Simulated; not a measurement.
Exchange energies: the exact (Fock) value of the Kohn-Sham orbitals and density-functional approximations, as 100 (|E| - |E exact|)/|E exact|, negative where the magnitude is too small. Species: No [Rn] 5f14 7s2; Ag [Kr] 4d10 5s1; Mg [Ne] 3s2. All-electron calculation, non-relativistic Kohn-Sham, exchange-only B88, spin-polarised, spherical densities, point nucleus. Program: a radial shooting solver on a logarithmic mesh with Libxc functionals. Every spin shell is full or empty, so the densities are truly spherical. Functionals are evaluated on that one density, not self-consistently.

\begin{tabular}{lrrr}
functional & No & Ag & Mg \\ \hline
exact (hartree) & -511.660 & -143.821 & -15.9426 \\
LDA & -3.36 & -4.92 & -8.51 \\
B88 & +0.10 & +0.08 & +0.18 \\
PBEsol & -1.58 & -2.26 & -3.57 \\
RPBE & -0.19 & -0.17 & +0.33 \\
PW86 & -0.42 & -0.11 & +0.85 \\
SOGGA & -1.59 & -2.28 & -3.61 \\
G96 & +0.52 & +0.39 & +0.20 \\
EV93 & -0.53 & -0.21 & +1.94 \\
TPSS & -0.44 & -0.21 & +0.47 \\
revTPSS & -0.84 & -0.86 & -0.15 \\
SCAN & +0.02 & +0.22 & +0.36 \\
MS2 & -0.64 & -0.52 & +0.37 \\
Tao-Mo & -0.78 & -0.74 & +0.20 \\
MVS & +0.05 & +0.10 & -0.10 \\
\end{tabular}

Time and hardware: 3 timed runs behind this needed 0.13 to 0.36 s of wall time each, on one thread (processor not recorded).
